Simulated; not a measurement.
Consider the formal exchange of groups at the Sn–F bond: `[F][SnH2][CH2]Cl` + `CC(Br)(Br)Br` → `[CH3][SnH2][CH2]Cl` + `FC(Br)(Br)Br`.

Isolated molecules relaxed with PBE0-D4/def2-TZVP; ΔE leaves out vibrations. CBS: MP2 limit from def2 TZ/QZ plus the TZ coupled-cluster correction, frozen cores. DFT in def2-TZVPP. def2 core potentials past Kr. For Br, Sn outer-core shells are correlated without core-valence functions, which leaves a few kJ/mol of doubt a bond. Scalar relativity is left out up to krypton. One conformer a species, not always the lowest.

```csv
level,ΔE (kJ/mol)
ωB97X-V,135.3
B2PLYP,138.2
CCSD(T)/def2-TZVPP,136.8
MP2/def2-QZVPP,151.3
SCS-MP2/def2-QZVPP,152.0
HF/CBS(def2),151.2
MP2/CBS(def2),153.6
CCSD/CBS(def2),146.1
```

(1) What does CCSD(T)/CBS give? (Best estimate.)

Largest T1 diagnostic among the species: 0.012.

## Answers

(1) The program gave: +144.4 kJ/mol. The listed levels differ from it by -9.1, -6.2, -7.6, 6.9, 7.6, 6.8, 9.2, 1.7 kJ/mol.

From PBE to PBE0 (25 % exact exchange), in def2-TZVPP and without D4, ΔE moves by +6.1 kJ/mol.

CCSD(T)/CBS has its own doubt, a few kJ/mol and more with outer-core shells, so smaller differences from it don't rank the levels.

Wall-clock times of runs on species here: CCSD(T)/def2-TZVPP single point (4 runs), 14 s to 3.4 min each. They ran on 2 to 4 threads of various AMD EPYC, Arm Neoverse and Intel Xeon processors, plus one NVIDIA H100 GPU for one of the runs. Shared hosts and GPUs; development build.
